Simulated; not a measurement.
Charge is removed step by step from the 5s1/2 level of the rutherfordium ion Rf3+, starting from [Rn] 5f14 7s1. All-electron calculation, Dirac Kohn-Sham, PBEsol, spin-unpolarised, spherical densities, finite nucleus; Fermi nuclear charge, rms radius 5.95 fm (estimated from 0.836 A^(1/3) + 0.57 fm). Program: a radial shooting solver on a logarithmic mesh with Libxc functionals.

removed (e)  E - E(0) (eV)  eigenvalue (eV)  E minus straight line (eV)
0                    0.000          -548.66                       0.000
0.25                137.93          -554.78                      -2.344
0.5                 277.40          -561.01                      -3.143
0.75                418.44          -567.35                      -2.370
1                   561.08          -573.79                       0.000

Removing the whole electron costs 561.08 eV by Delta-SCF, against 548.66 eV from minus the eigenvalue at the starting occupation. Slater's transition state (half an electron removed) gives 561.01 eV. Integrating minus the eigenvalue over the occupation (Janak's theorem) gives 561.08 eV. The mean slope of the eigenvalue, de/dn, is 25.1 eV per electron.

Run times: 5 timed runs behind this took 0.28 to 0.29 s of wall time each (median 0.28 s), on one thread (processor not recorded).
